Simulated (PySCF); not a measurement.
Isomers of C6H9GaO2. Method: PBE0-D3(BJ)/def2-SVP geometry optimisation, gas phase (PySCF 2.14.0). Energies are electronic, without zero-point or thermal terms, for one conformer each. No frequencies were run at this level. Point groups hold within 0.08 Å.

**Question.** Rank from lowest to highest electronic energy at this level (kJ/mol).
A. `[CH2:1]=[CH:2][CH2:3][Ga@@H-:4]1[O:5][CH:6]=[CH:7][CH:8]=[O+:9]1` with C1–C2–C3–Ga4 97°, C2–C3–Ga4–O5 41°
B. `[CH:1]1=[CH:2][O:3][Ga@@H-:4]([CH:5]2[CH2:6][CH2:7]2)[O+:8]=[CH:9]1` with O3–Ga4–C5–C6 47°

**Answer.** A (0.0), B (15.1).

As drawn, the higher has a three-membered ring, which the lower lacks.

```
                          SMILES       E (Eh)  E rel (kJ/mol)  dipole (D)  point group      A, B, C (MHz)
  C=C[CH2][Ga@@H-]1[O]C=CC=[O+]1  -2308.16842             0.0        2.32           C1  1473, 1183, 942.3
C1=C[O][Ga@@H-]([CH]2CC2)[O+]=C1  -2308.16265            15.1        2.52           C1  1820, 1035, 941.9
```

**Question.** How do the relative energies change in single points at PBE0/pcSseg-1 (no added dispersion term) on the same geometries?

**Answer.** 
| SMILES | PBE0-D3(BJ)/def2-SVP (kJ/mol) | PBE0/pcSseg-1 (kJ/mol) | shift |
| --- | --- | --- | --- |
| C=C[CH2][Ga@@H-]1[O]C=CC=[O+]1 | 0.0 | 0.0 | 0.0 |
| C1=C[O][Ga@@H-]([CH]2CC2)[O+]=C1 | 15.1 | 18.1 | +3.0 |

Each column counts from its own lowest isomer. The order is unchanged; the largest shift is 3.0 kJ/mol.

Wall times with 18 atoms in the input: PBE0/pcSseg-1 NMR shielding (2 runs), 40 to 45 s each; PBE0-D3(BJ)/def2-SVP geometry optimisation (2 runs), 3.1 to 4.3 min each. They ran on one thread of Arm Neoverse V1 or Intel Xeon 6975P-C. Each time covers all that its run computed. The hosts were shared, so the times are rough.
